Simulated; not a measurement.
Consider the formal exchange of groups at a C–Al bond: `C#[C][AlH][F]` + `Cl[CH2][SnH3]` → `C#C[CH](Cl)[SnH3]` + `[F][AlH2]`.

Isolated molecules relaxed with PBE0-D4/def2-TZVP; ΔE leaves out vibrations. CCSD(T)/CBS is the MP2 limit (def2-TZVPP, def2-QZVPP) plus CCSD(T) − MP2 in def2-TZVPP, frozen cores. This one scheme is used for every species. Functionals use def2-TZVPP. Elements past krypton have def2 core potentials. For Sn outer-core shells are correlated without core-valence functions, which leaves a few kJ/mol of doubt a bond.

CCSD(T)/CBS gives +87.7 kJ/mol.

Another level gave +83.0 kJ/mol. Which?
A. PBE/def2-TZVPP
B. CCSD/def2-TZVPP
C. PBE-D4/def2-TZVPP
D. ωB97X-V/def2-TZVPP

D. ωB97X-V 83.0, CCSD/def2-TZVPP 89.4, PBE 77.4, PBE-D4 73.0 kJ/mol.

Largest T1 diagnostic among the species: 0.013.

In def2-TZVPP, CCSD(T) changes the Hartree–Fock value by −9.9 kJ/mol (the triples alone add −2.1 kJ/mol) and MP2 changes it by −14.7 kJ/mol. The D4 term adds −6.9 kJ/mol with B3LYP and −3.9 kJ/mol with PBE0; it sums over pairs of atoms, weighted by their polarisabilities, and B3LYP, whose exchange is more repulsive, gets the larger term.

B3LYP here is the variant with VWN-RPA as its local correlation; programs differ in this.

CCSD(T)/CBS has its own doubt, a few kJ/mol and more with outer-core shells, so smaller differences from it don't rank the levels.

Wall times of runs on species here (4 to 10 atoms): PBE-D4/def2-TZVPP single point (4 runs), 0.4 to 2.4 s each; PBE0-D4/def2-TZVP vibrational analysis (3 runs), 3 s to 1.7 min each. They ran on 2 to 4 threads of Arm Neoverse V2 (where recorded). Some hosts were shared with other jobs. The program was a development build.
